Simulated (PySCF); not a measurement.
**One molecule, many functionals**

Compound: metadifluorobenzene, C6H4F2.
SMILES: `Fc1cccc(F)c1`

Linear-response calculations in the def2-SVPD basis (PySCF; singlets by full response, triplets Tamm–Dancoff, core orbitals frozen in the response; HF means time-dependent Hartree–Fock). 'Strongest' is the level of largest summed f among the singlets computed (10 roots, of which the last may lack a degenerate partner); it can jump between rows when another state enters that window. S1 is the lowest singlet of each run and needn't be the same state throughout; f(S1) is that of one state. Isolated species at its PBE0-D3(BJ)/def2-SVP geometry, gas phase.

| functional | kind | S1 (eV) | f(S1) | strongest (eV) | T1 (eV) | HOMO (eV) | gap (eV) | ionisation energy, ΔSCF (eV) |
| --- | --- | --- | --- | --- | --- | --- | --- | --- |
| LDA | LDA | 5.08 | 0.012 | 6.85 | 4.41 | -6.53 | 4.66 | 9.52 |
| PBE | GGA | 5.09 | 0.012 | 6.87 | 4.19 | -6.31 | 4.70 | 9.24 |
| B3LYP | global hybrid, 20% exact exchange | 5.31 | 0.012 | 7.07 | 4.16 | -7.20 | 6.25 | 9.39 |
| PBE0 | global hybrid, 25% exact exchange | 5.41 | 0.013 | 7.17 | 4.11 | -7.41 | 6.67 | 9.40 |
| BHandHLYP | global hybrid, 50% exact exchange | 5.62 | 0.013 | 7.29 | 4.00 | -8.33 | 8.57 | 9.34 |
| CAM-B3LYP | range-separated hybrid | 5.42 | 0.013 | 7.19 | 4.11 | -8.65 | 8.97 | 9.48 |
| wB97X-D | range-separated hybrid | 5.43 | 0.013 | 7.22 | 4.23 | -9.19 | 10.19 | 9.44 |
| LC-wPBE | range-separated hybrid | 5.47 | 0.013 | 7.31 | 3.97 | -9.91 | 11.28 | 9.54 |

Question: What does HF (Hartree–Fock) give?

Answer: S1 (eV) 5.94, f(S1) 0.015, strongest (eV) 7.71, T1 (eV) 3.48, HOMO (eV) -9.59, gap (eV) 12.35, ionisation energy, ΔSCF (eV) not settled. S1 runs from 5.08 eV (LDA) to 5.94 eV (HF), a spread of 0.86 eV, while the orbital gap spreads over 7.7 eV. Along PBE (0%), B3LYP (20%), PBE0 (25%), BHandHLYP (50%), HF (100%) S1 rises with the share of exact exchange. −ε(HOMO) comes closest to its own ΔSCF ionisation energy with wB97X-D (-0.25 eV) and misses most with LDA (-3.00 eV). 'Not settled' means that the ion's SCF failed to converge or may have ended in another state than the lowest.

Cost: 8 timed runs behind this (inputs of 12 atoms) took 26 s to 2.1 min of wall time each (median 81 s), on one thread (processor not recorded). Among them: TDDFT HF/def2-SVPD, 26 s; TDDFT LDA/def2-SVPD, 74 s; TDDFT PBE0/def2-SVPD, 78 s; TDDFT BHandHLYP/def2-SVPD, 83 s; TDDFT PBE/def2-SVPD, 2 min; TDDFT LC-wPBE/def2-SVPD, 2.1 min. This isn't a like-for-like benchmark.
